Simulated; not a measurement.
Values are calculated unless marked as measured or tabulated.
Valence configurations of the radon ion Rn+. Level of theory: Dirac Kohn-Sham, PBE, spin-unpolarised, spherical densities, finite nucleus; open shells are shared between the two j in proportion to 2j + 1; Fermi nuclear charge, rms radius 5.6915 fm (a radial shooting solver on a logarithmic mesh with Libxc functionals). Energies are relative to [Hg] 6p5; eigenvalues in eV.

valence                     E (eV)  e(4f5/2)  e(4f7/2)  e(5d3/2)  e(5d5/2)  e(6p1/2)
[Hg] 6p5                     0.000   -229.05   -222.01   -57.976   -53.550   -18.837
[Xe] 4f14 5d10 6s1.5 6p5.5   7.219   -229.91   -222.87   -58.753   -54.315   -19.231
[Xe] 4f14 5d10 6s1 6p6      14.503   -230.76   -223.72   -59.517   -55.069   -19.617
[Xe] 4f14 5d9 6s2 6p6       40.921   -236.04   -229.00   -62.950   -58.369   -20.389
[Xe] 4f13.5 5d10 6s2 6p5.5  107.02   -240.27   -233.14   -61.654   -57.043   -19.703
[Xe] 4f13 5d10 6s2 6p6      219.31   -251.63   -244.41   -65.373   -60.578   -20.565

NIST lists [Hg] 6p5 as the ground configuration; this level of theory agrees among the configurations tried. The energies are those of spherical spin-averaged densities, not of single terms.

Cost: 6 timed runs behind this took 0.16 s of wall time each, on one thread (processor not recorded).
